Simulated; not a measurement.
Species: the rutherfordium ion Rf3+. Configuration: [Rn] 5f14 7s1.

All-electron calculation, non-relativistic Kohn-Sham, PBE, spin-polarised, spherical densities, point nucleus; open shells are filled with parallel spins first (spin-orbit coupling, left out, can overturn this in heavy ions); relativity is left out, which matters for an element this heavy. Program: a radial shooting solver on a logarithmic mesh with Libxc functionals.

Energy parts (hartree):
part                       energy
total                 -34340.0082
kinetic                34333.9707
electron-nucleus      -81386.5055
Hartree                13244.8636
exchange-correlation    -532.3370

Orbitals (lengths in bohr, moments of r in powers of bohr; <r^-3> diverges for s and p1/2; r(max) is where P^2 peaks; r(90%) holds 90 % of the orbital's charge):
orbital  occ.  eigenvalue (hartree)   <1/r>  <r^-3>    r(max)  r(90%)
1s up       1             -4763.202   103.4       -  0.009651  0.0258
1s down     1             -4763.202   103.4       -  0.009651  0.0258
2s up       1             -847.6240   24.66       -   0.05204  0.0926
2s down     1             -847.6238   24.66       -   0.05204  0.0926
2p up       3             -823.5197   24.71   41270   0.04021  0.0821
2p down     3             -823.5195   24.71   41270   0.04021  0.0821
3s up       1             -222.9497   9.818       -    0.1396   0.217
3s down     1             -222.9495   9.818       -    0.1396   0.217
3p up       3             -210.8275   9.790    9592    0.1304   0.209
3p down     3             -210.8273   9.790    9592    0.1304   0.209
3d up       5             -188.1718   9.757    1770    0.1011   0.187
3d down     5             -188.1716   9.757    1770    0.1011   0.187
4s up       1             -60.53925   4.558       -    0.2996   0.442
4s down     1             -60.53890   4.558       -    0.2996   0.442
4p up       3             -54.69537   4.489    2631    0.2953   0.443
4p down     3             -54.69502   4.489    2631    0.2953   0.443
4d up       5             -43.73294   4.357   453.4    0.2813   0.442
4d down     5             -43.73259   4.357   453.4    0.2813   0.442
4f up       7             -28.34797   4.162   124.8    0.2331   0.428
4f down     7             -28.34766   4.162   124.8    0.2331   0.428
5s up       1             -14.26979   2.195       -    0.5966   0.876
5s down     1             -14.26919   2.195       -    0.5967   0.876
5p up       3             -11.82774   2.107   691.8    0.6089   0.910
5p down     3             -11.82709   2.107   691.8    0.6090   0.910
5d up       5              -7.45371   1.915   103.2    0.6374    1.00
5d down     5              -7.45288   1.915   103.2    0.6374    1.00
6s up       1              -2.81825  0.9285       -     1.266    1.97
6s down     1              -2.81353  0.9298       -     1.266    1.96
5f up       7              -2.13791   1.488   18.00    0.7158    1.36
5f down     7              -2.13620   1.489   18.02    0.7157    1.36
6p up       3              -2.11386  0.8325   107.9     1.372    2.20
6p down     3              -2.10709  0.8350   108.6     1.371    2.19
7s up       1              -0.88634  0.3963       -     2.942    4.44
7s down     0              -0.84664  0.4042       -     2.908    4.34

The highest occupied level is 7s up at -24.119 eV. Virial ratio -V/T = 2.00018. The electron density at the nucleus is 8.153e+05 e/bohr^3. The spin density at the nucleus is 24.41 e/bohr^3 (1s 0.04, 2s 0.01, 3s 0.01, 4s 0.00, 5s 0.00, 6s -0.39, 7s 24.74). Summed over all electrons, <r^2> = 56.51 bohr^2, which gives a Langevin (diamagnetic) susceptibility term of -44.8 x 10^-6 cm^3/mol. The density falls to 0.001 e/bohr^3 at r = 4.14 bohr. Spin moment in Bohr magnetons: 1.

The calculation behind this needed 0.34 s on one thread of Arm Neoverse V2. The host was shared with other jobs.
